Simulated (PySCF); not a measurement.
Compound: C6H11PS.
Geometry (GFN2-xTB, Å), atoms numbered from 1 in this order:
```
atom  x, y, z in Å
C1    -2.060    0.496    1.581
C2    -1.488    0.092    0.456
C3    -1.946    0.417   -0.929
P4    -0.006   -0.963    0.577
S5     0.418   -1.724    2.301
C6     1.367   -0.019   -0.172
C7     1.460    1.287    0.035
C8     2.385   -0.869   -0.858
H9    -2.935    1.125    1.593
H10   -1.662    0.188    2.536
H11   -1.120    0.816   -1.518
H12   -2.755    1.145   -0.907
H13   -2.304   -0.486   -1.423
H14   -0.255   -1.899   -0.440
H15    0.688    1.828    0.561
H16    2.302    1.862   -0.315
H17    3.283   -0.301   -1.089
H18    2.648   -1.710   -0.214
H19    1.973   -1.276   -1.783
```

Hirshfeld charges (e) from the PBE0/pcSseg-1 density (PySCF), one withheld:

| atom | bonded to | charge |
| --- | --- | --- |
| C1 | C2 H9 H10 | -0.0797 |
| C2 | C1 C3 P4 | -0.0354 |
| C3 | C2 H11 H12 H13 | -0.1173 |
| P4 | C2 S5 C6 H14 | +0.3103 |
| S5 | P4 | -0.3164 |
| C6 | P4 C7 C8 | -0.0336 |
| C7 | C6 H15 H16 | ? |
| C8 | C6 H17 H18 H19 | -0.1154 |
| H9 | C1 | +0.0555 |
| H10 | C1 | +0.0388 |
| H11 | C3 | +0.0408 |
| H12 | C3 | +0.0525 |
| H13 | C3 | +0.0481 |
| H14 | P4 | -0.0029 |
| H15 | C7 | +0.0434 |
| H16 | C7 | +0.0535 |
| H17 | C8 | +0.0526 |
| H18 | C8 | +0.0472 |
| H19 | C8 | +0.0465 |

Q: What is the charge on C7?

A: The charges add up to the total charge, 0. The others sum to +0.0885, which leaves -0.0885 e for C7 (terminal =CH2 carbon); the computed value is -0.0879, the difference coming from rounding and the integration grid.

Q: Add each hydrogen's charge to the atom that carries it.

A: C1 +0.0146, C3 +0.0241, P4 +0.3074, C7 +0.0090, C8 +0.0309. Atoms without hydrogen keep their charges.

Q: Across which bond do the charges differ most?

A: P4–S5: +0.3103 on P4 against -0.3164 on S5, a difference of 0.6267 e. The lower charge is on the more electronegative element of the two (Pauling values: S 2.58, P 2.19).

Q: Take the bonds between elements whose Pauling electronegativities differ by more than 0.25. In how many does the more electronegative atom carry the lower charge?

A: In 13 of 13.

Q: How much positive and how much negative charge does this set hold in all?

A: +0.7892 e on 11 atoms and -0.7886 e on 8.

The Hirshfeld scheme divides the density at each point in proportion to the densities of the neutral, spherically averaged free atoms. Isolated species at its GFN2-xTB geometry (one conformer only).

The run behind these numbers computed NMR shieldings as well. The run took 49 s on one thread of an x86-64 server, no GPU, on a shared host.
